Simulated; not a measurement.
All-electron atom: neutral osmium in [Kr] 4d10 4f14 5s2 5p4 5d6 6s2 6p2 (not the ground configuration). All-electron calculation, scalar-relativistic Kohn-Sham, BLYP, spin-polarised, spherical densities, point nucleus; open shells are filled with parallel spins first (spin-orbit coupling, left out, can overturn this in heavy ions). Program: a radial shooting solver on a logarithmic mesh with Libxc functionals.

Radial electron density D(r) = 4 pi r^2 rho(r):

```
   r/bohr * D(r) (the largest magnitude, 137, reaches the edge; | marks zero)
 0.003727 |                    *
 0.005132 |                           *
 0.007011 |                                   *
 0.009579 |                                        *
  0.01319 |                                         *
  0.01802 |                                      *
  0.02462 |                                    *
   0.0339 |                                           *
  0.04632 |                                                      *
  0.06328 |                                                      *
  0.08714 |                                            *
    0.119 |                                              *
   0.1626 |                                                   *
    0.224 |                                  *
    0.306 |                           *
    0.418 |                                *
   0.5757 |                    *
   0.7865 |         *
    1.074 |     *
     1.48 |  *
    2.021 | *
    2.762 |*
    3.803 *
    5.195 *
    7.098 *
    9.775 *
```

D(r) has 4 maxima, at r = 0.0119, 0.0548, 0.153, 0.402 bohr, and minima at 0.0231, 0.0983, 0.282 bohr, inside which lie 1.91, 11.04, 29.90 electrons.

Cost: the calculation behind this took 0.28 s of wall time on one thread (processor not recorded).
